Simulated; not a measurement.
One geometry of Mg(CCH)2 (C4H2Mg), several levels of theory.

```yaml
crystal:
  periodic: [false, false, false]
  atoms:
    - {symbol: Mg, position_ang: [0.002966, 0.006064, 0.000020]}
    - {symbol: C, position_ang: [0.002335, -0.006180, 2.026158]}
    - {symbol: C, position_ang: [-0.001811, -0.016283, 3.262521]}
    - {symbol: H, position_ang: [-0.005572, -0.024154, 4.346078]}
    - {symbol: C, position_ang: [0.000255, 0.012358, -2.026125]}
    - {symbol: C, position_ang: [0.001587, 0.013588, -3.262535]}
    - {symbol: H, position_ang: [0.000250, 0.014608, -4.346127]}
basis:
  gaussian: {orbitals: def2-TZVP, initial_orbitals: start.molden}
hamiltonian: {xc: {name: BLYP}, dispersion: d4}
scf: {omitted_lower_state_checks: [starts]}
output: {orbitals: {seedname: orbitals}}
```

The file start.molden holds the orbitals of an earlier run on this structure, at another level or in another basis.

```sh
$ dft run in.yaml --threads 4 --pin off --events-out ev --progress --plain --max-ram 3916MiB
```

Shortened log:

```
Functional definition: BLYP
1096 factors; their error is unknown
mean field evaluation 1: about -9621.8185 eV, gradient 1.2e1 eV
mean field evaluation 2: about -9622.0064 eV, gradient 1.8e-1 eV
mean field evaluation 4: about -9621.9854 eV, gradient 4.6e-4 eV
mean field -9621.98540871 eV, -353.6014417541 hartree, gradient 9.9e-6 eV, S^2 0.000000; 0 other end points of the search recorded, 0 dependent functions left out
reference -9621.98577540 eV, -353.6014552298 hartree; 19, 19 occupied and 149, 149 virtual orbitals, 1096 factors
Total energy: -9622.22748185 eV, -353.6103377779 hartree
Checks for a lower state left out: starts
```

Run time 1 s (4 threads of AMD EPYC 7R43 on a shared host).

First input, but with `hamiltonian: {xc: {name: CAM-B3LYP}, dispersion: d4}` (abridged; 1.4 s):

```
Functional definition: CAM-B3LYP
mean field -9620.62392938 eV, -353.5514083116 hartree, gradient 9.0e-6 eV, S^2 0.000000
Total energy: -9620.71934602 eV, -353.5549148084 hartree
Checks for a lower state left out: starts
```

First input, but with `gaussian: {orbitals: def2-SVP, initial_orbitals: start.molden}`, `hamiltonian: {xc: pbe0, dispersion: d4}` (abridged; 0.55 s):

```
Functional definition: PBE0
mean field -9608.11668013 eV, -353.0917753796 hartree, gradient 7.8e-5 eV, S^2 0.000000
Total energy: -9608.20977235 eV, -353.0951964554 hartree
Checks for a lower state left out: starts
```

As the first input, with `hamiltonian: {xc: {name: B97M-V}}` (abridged; 3 s):

```
Functional definition: B97M-V
mean field -9621.98099132 eV, -353.6012794180 hartree, gradient 2.7e-5 eV, S^2 0.000000
Total energy: -9621.98105745 eV, -353.6012818484 hartree
Checks for a lower state left out: starts
```

First input, but with `hamiltonian: {xc: pbe, dispersion: d4}` (abridged; 0.9 s):

```
Functional definition: PBE
mean field -9614.04768786 eV, -353.3097358934 hartree, gradient 1.7e-5 eV, S^2 0.000000
Total energy: -9614.15771374 eV, -353.3137792698 hartree
Checks for a lower state left out: starts
```

The first input with `hamiltonian: {xc: {name: r2SCAN0}, dispersion: d4}` (abridged; 1.8 s):

```
Functional definition: r2SCAN0
mean field -9618.86796715 eV, -353.4868778898 hartree, gradient 1.4e-5 eV, S^2 0.000000
Total energy: -9618.90002198 eV, -353.4880558831 hartree
Checks for a lower state left out: starts
```

As the first input, with `gaussian: {orbitals: def2-TZVPD, initial_orbitals: start.molden}`, `hamiltonian: {xc: r2scan, dispersion: d4}` (abridged; 2.3 s):

```
Functional definition: r2SCAN
mean field -9619.69070823 eV, -353.5171130670 hartree, gradient 1.0e-5 eV, S^2 0.000000
Total energy: -9619.71757165 eV, -353.5181002794 hartree
Checks for a lower state left out: starts
```

Geometry: PBE-D4/def2-SVP.
